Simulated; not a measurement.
Compare A (`OCCCCCO`) with its isomer B (`COC(C)(C)OC`).

Isolated molecules relaxed with PBE0-D4/def2-TZVP; ΔE leaves out vibrations. CCSD(T)/CBS adds triple-zeta CCSD(T) − MP2 to the extrapolated MP2 energy (def2 sets, frozen cores). DFT in def2-TZVPP. B3LYP here is the variant with VWN-RPA as its local correlation; programs differ in this. Each species was taken in one conformer, which may not be the lowest.

(1) Which is lower in electronic energy at CCSD(T)/CBS, and by how much? (An estimate is asked.)

(2) Give E(B) − E(A) in kJ/mol with CCSD(T)/def2-SVP, CCSD(T)/def2-TZVPP, HF/def2-TZVPP, B2PLYP, B3LYP-D4, ωB97M-V, LDA (SPW92). (An estimate is asked.)

Largest T1 diagnostic: 0.011.

Results:

(1) The calculation gave: A, by 21.3 kJ/mol.

(2) The program gave: CCSD(T)/def2-SVP 1.7, CCSD(T)/def2-TZVPP 17.0, HF/def2-TZVPP 18.5, B2PLYP 18.2, B3LYP-D4 11.8, ωB97M-V 14.7, LDA (SPW92) 8.8. None reverses the order clearly.

Leaving LDA and LC-ωPBE aside and taking each functional with its dispersion term where it has one, the values, not all of them listed here, spread over 16.1 kJ/mol, from B97M-V to PBE-QIDH. LDA lies −15.4 kJ/mol from PBE without D4. The D4 term adds −8.1 kJ/mol with B3LYP and −4.5 kJ/mol with PBE0; it sums over pairs of atoms, weighted by their polarisabilities, and B3LYP, whose exchange is more repulsive, gets the larger term.

Wall times of runs on species here (19 atoms): PBE0-D4/def2-TZVPP single point (2 runs), 1.7 to 5.5 s each; CCSD(T)/def2-SVP single point (2 runs), 1.9 to 8 s each; wB97M-V/def2-TZVPP single point (2 runs), 3.5 to 14 s each; CCSD(T)/def2-TZVPP single point (2 runs), 12 to 30 s each. They ran on one NVIDIA H100 GPU, with 2 threads of AMD EPYC 7R13. The hosts and some GPUs were shared, and the program was a development build.
